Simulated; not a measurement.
Gas-phase electronic energies from the program, PBE0-D4/def2-TZVP geometries. CCSD(T)/CBS adds triple-zeta CCSD(T) − MP2 to the extrapolated MP2 energy (def2 sets, frozen cores). Functionals use def2-TZVPP. Each species was taken in one conformer, which may not be the lowest.

`C[Si](N)(N)N` → `NCN[SiH2]N`  (isomerisation)

| level | ΔE (kJ/mol) |
| --- | --- |
| PBE-D4 | 200.1 |
| r2SCAN-D4 | 215.7 |
| PBE0-D4 | 206.0 |
| ωB97X-V | 204.2 |
| B2PLYP | 208.3 |
| SCS-MP2/def2-TZVPP | 208.8 |
| HF/def2-QZVPP | 202.4 |
| SCS-MP2/def2-QZVPP | 212.2 |

Q: What does CCSD(T)/CBS give? (Best estimate.)

A: The calculation gave: +214.8 kJ/mol. The listed levels differ from it by -14.7, 0.9, -8.8, -10.6, -6.5, -6.0, -12.4, -2.6 kJ/mol.

Largest T1 diagnostic among the species: 0.010.

In def2-TZVPP, CCSD(T) changes the Hartree–Fock value by +7.5 kJ/mol (the triples alone add −0.1 kJ/mol) and MP2 changes it by +16.0 kJ/mol. From PBE to PBE0 (25 % exact exchange), in def2-TZVPP and without D4, ΔE moves by +6.4 kJ/mol. The D4 term adds +5.4 kJ/mol with B3LYP and +2.8 kJ/mol with PBE0; it sums over pairs of atoms, weighted by their polarisabilities, and B3LYP, whose exchange is more repulsive, gets the larger term.

B3LYP here is the variant with VWN-RPA as its local correlation; programs differ in this.

CCSD(T)/CBS has its own doubt, a few kJ/mol and more with outer-core shells, so smaller differences from it don't rank the levels.

Wall-clock times of runs on species here (14 atoms): PBE-D4/def2-TZVPP single point (2 runs), 2.6 to 2.9 s each; r2SCAN-D4/def2-TZVPP single point (2 runs), 3.9 to 4.9 s each; PBE0-D4/def2-TZVP relaxation (2 runs), 28 to 35 s each; CCSD(T)/def2-TZVPP single point (2 runs), 2.7 to 4.5 min each. They ran on 4 threads of Arm Neoverse V2 or Intel Xeon at 2.8 GHz. The hosts were shared, and the program was a development build.
